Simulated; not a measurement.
C2H9NOSi, SMILES `C[SiH2]OCN`. The species carries charge 0 and has multiplicity 1.

```xyz
14

C     0.420   -1.566   -1.622
Si    1.229   -0.588   -0.257
O     0.162   -0.114    0.903
C    -0.816    0.875    0.700
N    -1.165    1.452    1.963
H     1.169   -1.893   -2.349
H    -0.078   -2.454   -1.225
H    -0.322   -0.967   -2.156
H     1.880    0.620   -0.848
H     2.243   -1.410    0.447
H    -0.431    1.607   -0.033
H    -1.722    0.423    0.276
H    -0.490    2.140    2.266
H    -2.082    1.875    1.938
```

(1) List the harmonic frequencies (cm⁻¹, unscaled) at PBE0-D4/def2-TZVP. (Best estimate.)

(2) Is this a minimum?

(3) Give the ideal-gas thermochemistry at 298.15 K and 1 bar (rigid rotor, harmonic oscillator; point group C1, symmetry number 1).

(4) And at 400, 500, 600, 800 and 1000 K?

Results:

(1) The program gave: 35, 63, 147, 154, 206, 252, 451, 500, 677, 724, 742, 756, 841, 881, 938, 949, 1012, 1105, 1159, 1259, 1275, 1354, 1445, 1448, 1455, 1520, 1654, 2178, 2239, 2928, 3035, 3046, 3128, 3136, 3553, 3648.

(2) Yes, all 36 modes are real.

(3) Zero-point energy 298.4 kJ/mol; H(298) − E = 322.1 kJ/mol; entropy 370.8 J/(mol·K), of which translation 165.1, rotation 111.7, vibration 94.0; G(298) − E = 211.6 kJ/mol. Modes under 100 cm⁻¹ are hindered rotations or soft bends, so the harmonic entropy is rough.

(4) 
```
T (K)  H − E (kJ/mol)  S (J/mol/K)  G − E (kJ/mol)
  400           335.8        410.1           171.8
  500           351.9        445.9           128.9
  600           370.1        479.1            82.7
  800           411.9        538.9           -19.3
 1000           459.0        591.4          -132.4
```

Wall times of runs on this molecule (14 atoms): PBE0-D4/def2-TZVP relaxation, 29 s; PBE0-D4/def2-TZVP vibrational analysis, 3.2 min. They ran on 4 threads of Intel Xeon Platinum 8488C. The hosts were shared, so the times are rough. The program was a development build.
